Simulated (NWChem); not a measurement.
|  | SMILES | formula | geometry optimised at |
|---|---|---|---|
| A | FB(S)S | BH2S2F | PBE0/def2-SVP |
| B | [OH][PbH] | PbH2O, singlet | PBE-D3(BJ)/def2-SVP |
| C | [SnH][O]C | CH4OSn, singlet | PBE0/def2-SVP |
| D | c1cscn1 | C3H3NS | PBE0/def2-SVP |

Q: Rank by dipole moment, lowest first, as NWChem gives it at MN15-L/def2-SVP; def2 core potentials past Kr. Flexible species stand in one conformer each, which need not be the lowest.

A: C (0.84 D), D (1.45 D), B (1.87 D), A (2.40 D)
